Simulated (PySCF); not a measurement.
Trends in electronic spectra. Level of theory: PySCF 2.14.0, density-fitted response routines, TDDFT CAM-B3LYP/def2-SVPD, vertical, gas phase, core orbitals frozen in the response. Geometries: GFN2-xTB; one conformer of each isolated species. Triplets are in the Tamm–Dancoff approximation.

Problem. Rank by computed S1–T1 gap, lowest first.
A. `FC(P(N)C=C)(F)F`
B. `CCC(F)(F)C#N`
C. `N#CC[SiH2]O[SiH2]O[SiH3]`
D. `Cc1cc2sccc2s1`
E. `CC(C)C(F)F`
F. `[C@@H](F)(C)[C@@H](C)F`

Solution. F (0.15 eV), E (0.28 eV), C (1.05 eV), B (1.30 eV), D (1.66 eV), A (2.01 eV).

```tsv
SMILES	S1−T1 (eV)	S1 (eV)	T1 (eV)	S1 mainly	T1 mainly	f(S1)
C[C@@H](F)[C@@H](C)F	0.15	9.05	8.90	H→L (92%)	H→L (85%)	0.002
CC(C)C(F)F	0.28	9.03	8.76	H→L (88%)	H→L (80%)	0.045
N#CC[SiH2]O[SiH2]O[SiH3]	1.05	7.43	6.38	H→L (34%)	no configuration over 8%	0.009
CCC(F)(F)C#N	1.30	7.61	6.30	H→L (38%)	H-1→L (34%)	0.000
Cc1cc2sccc2s1	1.66	4.89	3.23	H→L (95%)	H→L (90%)	0.296
C=CP(N)C(F)(F)F	2.01	6.21	4.20	H→L (86%)	H→L (65%)	0.174
```

H and L stand for HOMO and LUMO. For `N#CC[SiH2]O[SiH2]O[SiH3]` and `CCC(F)(F)C#N` the leading configurations of S1 and T1 differ. Singlets come from full response and triplets from the Tamm–Dancoff approximation.

Run times: 6 timed runs behind this (TDDFT CAM-B3LYP/def2-SVPD; inputs of 12 to 17 atoms) needed 30 to 97 s of wall time each (median 53 s), on one thread of Arm Neoverse V2 (where recorded). Some hosts were shared, so the times are rough.
